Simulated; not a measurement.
# A basis-limit estimate, worked out

An elementary step of CH4BCl3, closed shell (CH₃BCl₂ ([CH3][B]([Cl])[Cl]) + HCl → BCl₃ ([Cl][B]([Cl])[Cl]) + CH₄; bonds formed: B1–Cl6, C2–H5; bonds broken: B1–C2, H5–Cl6). “Start” is the structure reached by relaxing down from the saddle towards the reactants; PBE0-D4/def2-TZVP structures. The saddle:

B1  (-0.265, -0.764, 0.170)
C2  (-0.059, 0.892, -0.252)
Cl3  (-0.747, -1.724, -1.243)
Cl4  (-1.177, -0.924, 1.684)
H5  (0.970, 0.032, 0.133)
Cl6  (1.748, -1.232, 0.593)
H7  (-1.129, 1.008, -0.442)
H8  (0.457, 1.121, -1.186)
H9  (0.201, 1.593, 0.543)
(Å)

Basis: def2-TZVPP and def2-QZVPP; cores frozen in the correlated methods.

Energies in eV:

| quantity | saddle | start |
| --- | --- | --- |
| Hartree–Fock, triple zeta (X = 3) | -39278.38636 | -39280.77406 |
| Hartree–Fock, quadruple zeta (X = 4) | -39279.49774 | -39281.88759 |
| MP2 correlation, X = 3 | -24.42141 | -23.41930 |
| MP2 correlation, X = 4 | -26.55043 | -25.51426 |
| CCSD(T) correlation, X = 3 | -27.09861 | -26.27978 |

(1) Work out the barrier at the basis limit: extrapolate Hartree–Fock as E(X) = E∞ + A exp(−7.88 √X) and the MP2 correlation as E(X) = E∞ + B X^−2.97 (the exponents that Neese and Valeev fitted for def2-TZVPP and QZVPP), then add CCSD(T) − MP2 in triple zeta.

T1 diagnostic: at most 0.011.

Results:

(1) Each step is linear, so take the differences first (saddle − start): Hartree–Fock 2.38770 (X = 3) and 2.38985 (X = 4); MP2 correlation -1.00211 and -1.03617; CCSD(T) correlation -0.81883.
Two points give E∞ = E(4) + w [E(4) − E(3)], with w = 1/(exp(7.88 (2 − √3)) − 1) = 0.1377 for Hartree–Fock and w = 1/((4/3)^2.97 − 1) = 0.7407 for the correlation.
Hartree–Fock: 2.38985 + 0.1377 × 0.00215 = 2.3901 eV.
MP2 correlation: -1.03617 + 0.7407 × (-0.03406) = -1.0614 eV.
CCSD(T) − MP2: -0.81883 − (-1.00211) = 0.1833 eV.
Sum: 2.3901 + (-1.0614) + 0.1833 = 1.5120 eV, or 34.87 kcal/mol. Plain CCSD(T) in triple zeta gives 1.5689 eV, so the larger basis shifts the result by -0.0569 eV.

Hydrogen chloride, the by-product of chloride precursors, can attack films and sites by steps of this kind.

Labels in which every atom is bracketed show which atoms are joined, not bond orders.

For scale, one of the runs: CCSD(T)/def2-TZVPP, 244 basis functions, launched by `dft run in.yaml --threads 4 --pin off --events-out ev --progress --plain --max-ram 9574MiB`. Time: 67 s of wall clock on 4 CPU threads of an Intel Xeon Platinum 8488C; the host was shared. Peak host memory: 4.6 GiB.
